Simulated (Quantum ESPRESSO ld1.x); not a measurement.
Species: Fr27+. Configuration: [Kr] 4d10 4f14 (the NIST ground configuration).

All-electron calculation, non-relativistic Kohn-Sham, LDA (Slater exchange, VWN5 correlation), spin-unpolarised, spherical densities, point nucleus; relativity is left out, which matters for an element this heavy. Program: ld1.x of Quantum ESPRESSO 7.5.

Energy parts (hartree):
total: -22162.7813
kinetic: 22157.2748
electron-nucleus: -51021.3283
Hartree: 7062.9569
exchange-correlation: -361.6848

Orbitals (lengths in bohr, moments of r in powers of bohr; <r^-3> diverges for s and p1/2):
| orbital | occ. | eigenvalue (hartree) | <1/r> | <r^-3> | <r^2> | <r> |
|---|---|---|---|---|---|---|
| 1s | 2 | -3310.2605 | 86.40 | - | 0.0004043 | 0.01740 |
| 2s | 2 | -588.2133 | 20.44 | - | 0.006232 | 0.07294 |
| 2p | 6 | -569.0019 | 20.49 | 23620 | 0.004581 | 0.06154 |
| 3s | 2 | -163.7226 | 8.010 | - | 0.03785 | 0.1823 |
| 3p | 6 | -154.4191 | 7.975 | 5289 | 0.03461 | 0.1731 |
| 3d | 10 | -137.0161 | 7.922 | 956.7 | 0.02631 | 0.1503 |
| 4s | 2 | -57.7792 | 3.618 | - | 0.1707 | 0.3899 |
| 4p | 6 | -53.5621 | 3.544 | 1356 | 0.1717 | 0.3897 |
| 4d | 10 | -45.7229 | 3.397 | 224.5 | 0.1711 | 0.3865 |
| 4f | 14 | -34.9508 | 3.162 | 56.44 | 0.1618 | 0.3733 |

The highest occupied level is 4f at -951.06 eV. For comparison, the ionisation energy in NIST's Atomic Spectra Database is 910 eV (theoretical). In exact Kohn-Sham theory the highest level is minus the ionisation energy, but local and semilocal functionals leave it too shallow, through self-interaction and a potential that decays too fast; potentials with the right tail come closer. The density falls to 0.001 e/bohr^3 at r = 1.23 bohr. Summed over all electrons, <r^2> = 5.935 bohr^2, which gives a Langevin (diamagnetic) susceptibility term of -4.7 x 10^-6 cm^3/mol. Virial ratio -V/T = 2.00025.

Cost: the calculation behind this took 1.3 s of wall time on one thread (processor not recorded).
